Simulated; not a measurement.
Values are calculated unless marked as measured or tabulated.
Question: Ionisation of the radon ion Rn3+, [Hg] 6p3, to [Hg] 6p2 as the strength of local exchange is varied. Level of theory: Dirac Kohn-Sham, Slater X-alpha exchange (alpha = 2/3 is LDA exchange), no correlation, spin-unpolarised, spherical densities, point nucleus; open shells are shared between the two j in proportion to 2j + 1 (a radial shooting solver on a logarithmic mesh with Libxc functionals).

| alpha | E(Rn3+) (hartree) | exchange (hartree) | IE (eV) | -e of the level emptied (eV) | <r> of it (bohr) |
|---|---|---|---|---|---|
| 0.607 | -23561.8170 | -365.3992 | 38.022 | 31.407 (6p3/2) | 2.257 |
| 0.667 | -23597.9631 | -402.1304 | 38.893 | 32.214 (6p3/2) | 2.235 |
| 0.867 | -23718.8480 | -525.3631 | 41.869 | 34.976 (6p3/2) | 2.165 |
| 0.923 | -23752.8055 | -560.0874 | 42.721 | 35.770 (6p3/2) | 2.147 |
| 0.942 | -23764.3377 | -571.8907 | 43.013 | 36.041 (6p3/2) | 2.140 |
| x | -23534.1423 | -337.3132 | 37.361 | 30.796 (6p3/2) | 2.274 |

Which alpha was used in the last row?

Answer: alpha = 0.561. NIST Atomic Spectra Database: 37 +/- 1.7 eV (theoretical). The central value is not met in this range of alpha. Spin polarisation and multiplet splitting are left out, so open shells lie too high by an amount that depends on their filling. Sharing an open shell by 2j + 1 raises it above the true ground level by a part of the spin-orbit splitting, which enters the differences from NIST.

Beside tabulated values, note that spin-unpolarised runs miss the spin-polarisation part of the exchange energy of open shells.

Timing: 12 timed runs behind this took 0.17 to 0.18 s of wall time each (median 0.17 s), on one thread (processor not recorded).
